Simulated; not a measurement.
A made-up structure of CHF2Si, doublet:

| atom | x (Å) | y (Å) | z (Å) |
| --- | --- | --- | --- |
| C1 | -0.5953 | 1.0566 | 0.4641 |
| Si2 | 0.2451 | -0.4354 | -0.1903 |
| F3 | 1.9492 | -0.8506 | -0.0437 |
| F4 | -0.4676 | -1.7265 | -1.1511 |
| H5 | -1.1314 | 1.9558 | 0.9211 |

It is relaxed with PBE-D4/def2-SVP and then PBE0-D4/def2-TZVP. Atoms count as bonded within 1.22 times the sum of their covalent radii (H–H: 0.88 Å). The end point is not checked to be a true minimum.

Problem. Does its bonding change? (Judge from chemistry; the calculation decides.)

Solution. By the calculation: No: no bond forms or breaks.

Where it ends: The first stage lowers the energy by 1.15 eV in 13 steps. It ends as CHF₂Si ([CH][Si]([F])[F]):
```json
{"atom": "C1", "x (Å)": "-0.4934", "y (Å)": "1.0396", "z (Å)": "0.2544"}
{"atom": "Si2", "x (Å)": "0.2019", "y (Å)": "-0.4314", "z (Å)": "-0.0992"}
{"atom": "F3", "x (Å)": "1.7416", "y (Å)": "-0.7560", "z (Å)": "-0.0440"}
{"atom": "F4", "x (Å)": "-0.4169", "y (Å)": "-1.5390", "z (Å)": "-1.0317"}
{"atom": "H5", "x (Å)": "-1.0333", "y (Å)": "1.6868", "z (Å)": "0.9204"}
```

Labels in which every atom is bracketed show which atoms are joined, not bond orders.

For scale, one of the runs: PBE0-D4/def2-TZVP relaxation, 136 basis functions, launched by `dft run in.yaml --threads 2 --pin off --events-out ev --progress --plain --max-ram 4352MiB`. Hardware: 2 CPU threads of an Arm Neoverse V2, shared host. Wall time about 44 s.
